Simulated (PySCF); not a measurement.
Compound: Hf(CCH)4, C8H4Hf (singlet state).
Structure used (PBE0-D3(BJ)/def2-SVP), in Å, numbered top down from 1:
```
atom  x, y, z in Å
Hf1   -0.0216    0.0018   -0.0002
C2     0.0059   -0.0079    2.1723
C3     0.0328   -0.0155    3.3997
H4     0.0624   -0.0227    4.4765
C5     2.0232   -0.0141   -0.7280
C6     3.1822   -0.0223   -1.1326
H7     4.1999   -0.0331   -1.4857
C8    -1.0335    1.7891   -0.7148
C9    -1.5978    2.8045   -1.1119
H10   -2.0916    3.6951   -1.4633
C11   -1.0419   -1.7738   -0.7273
C12   -1.5997   -2.7837   -1.1470
H13   -2.0897   -3.6694   -1.5155
```

Method: PBE0-D3(BJ)/def2-SVP geometry optimisation, gas phase, def2 core potentials past Kr (PySCF).

(1) Which atoms are bound to Hf1, and at what distances?

(2) List the angles at Hf1.

(3) What is the shape at Hf1?

(4) What are the other bond lengths?

(5) Give some angles away from the centre.

Answers

(1) 4 atoms: C5 2.170 Å, C2 2.173 Å, C11 2.173 Å, C8 2.175 Å. The nearest atom not counted as bound is C6, at 3.40 Å (others tie with it).

(2) 
```csv
angle,degrees,distance of the outer atoms (Å)
C8–Hf1–C11,110.1,3.56
C2–Hf1–C8,109.8,3.56
C2–Hf1–C11,109.7,3.55
C5–Hf1–C8,109.5,3.55
C5–Hf1–C11,108.9,3.53
C2–Hf1–C5,108.9,3.53
```

(3) Tetrahedral: angles from 108.9° to 110.1°; τ4 = (360° − α − β)/141° = 0.99 with α and β the two widest (0 for a square, 1 for a tetrahedron).

(4) C2–C3 and 3 like bonds 1.228 Å. (A selection.)

(5) Hf1–C2–C3 179.5°.

Charge 0, singlet. Whether it is a minimum is left open (no frequencies).

Cost: the PBE0-D3(BJ)/def2-SVP geometry optimisation behind this (13 atoms in its input) took 2.3 min of wall time on one thread of Arm Neoverse V1, with a peak memory of 0.63 GiB. The host was shared, so the time is rough.
